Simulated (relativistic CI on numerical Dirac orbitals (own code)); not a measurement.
Calculated at this level of theory: Dirac-Coulomb-Breit CI, separate exchange-only KLI orbitals for each configuration, model QED (radiative potential, 1s self-energy scaled to tabulated hydrogen-like ionisation energies), unscaled Slater integrals (own radial code, finite nucleus).

The strongest absorption lines from the ground level of an ion, among the configurations computed and to levels below about 901 eV (vacuum wavelength in Å, gf): 25.555 (1.8), 25.615 (2.4), 25.666 (3.7), 27.001 (0.079), 31.008 (0.66), 43.311 (2.6), 44.053 (1.3), 47.494 (0.16).

(1) Which ion is it?
A. Ac54+
B. Ac52+
C. Es64+
D. Ac56+

## Answers

(1) A. Ac54+ has 35 electrons and the ground level 4s2 4p5 2P°_3/2; the strongest line goes to 4s2 4p4 4d 2D_5/2. The pattern of lines fixes the number of electrons, and along that sequence the line energies rise steadily with the charge (about as its square where n changes within one kind of shell, about linearly where n is kept but much faster in heavy ions where fine structure, which grows about as Z⁴, sets the gap, and irregularly where shells cross), which fixes Z. Configurations outside the model, such as inner-shell arrays, can give stronger lines. At this charge energies of transitions that change n are usually good to better than 1 %, and those within a shell (Δn = 0) to a few per cent.

LS names give the leading component of a level, which can be under half, so a name can repeat, a term be missing and a line seem to break the LS rules.

The calculation behind this took 1.4 s of wall time on one thread of Arm Neoverse V2. The host was shared with other jobs.
